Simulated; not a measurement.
Initial-state core-level shifts of the curium ion Cm+ when its valence configuration changes from [Rn] 5f7 7s2. All-electron calculation, Dirac Kohn-Sham, PBE, spin-unpolarised, spherical densities, finite nucleus; open shells fill j = l - 1/2 first; Fermi nuclear charge, rms radius 5.8153 fm. Program: a radial shooting solver on a logarithmic mesh with Libxc functionals. Shifts are changes of the shell-averaged eigenvalues in eV (positive: less bound); the change of the density at the nucleus, which sets a Mossbauer isomer shift, is in e/bohr^3, on a base of 8.671e+06.

| valence | 1s | 2p | 4p | 5p | density at nucleus |
|---|---|---|---|---|---|
| 5f7 6d2 | +2.775 | +2.902 | +2.842 | +2.871 | -556.0 |
| 5f7 6d1 7s1 | +1.472 | +1.539 | +1.505 | +1.518 | -295.1 |
| 5f6 7s2 7p1 | -7.584 | -7.929 | -8.243 | -8.018 | +289.6 |
| 5f8 6d1 | +6.838 | +7.167 | +7.419 | +7.333 | -666.5 |
| 5f7 7s1.5 7p0.5 | -0.527 | -0.524 | -0.523 | -0.523 | -115.6 |
| 5f8 7s1 | +5.756 | +6.035 | +6.312 | +6.204 | -433.3 |
| 5f7 6d1 7p1 | +0.434 | +0.510 | +0.475 | +0.488 | -525.4 |
| 5f6 6d1 7s2 | -4.818 | -5.080 | -5.438 | -5.218 | +187.4 |
| 5f6 6d1 7s1 7p1 | -5.833 | -6.090 | -6.451 | -6.229 | -68.0 |

Run times: 10 timed runs behind this took 0.21 to 0.25 s of wall time each (median 0.23 s), on one thread (processor not recorded).
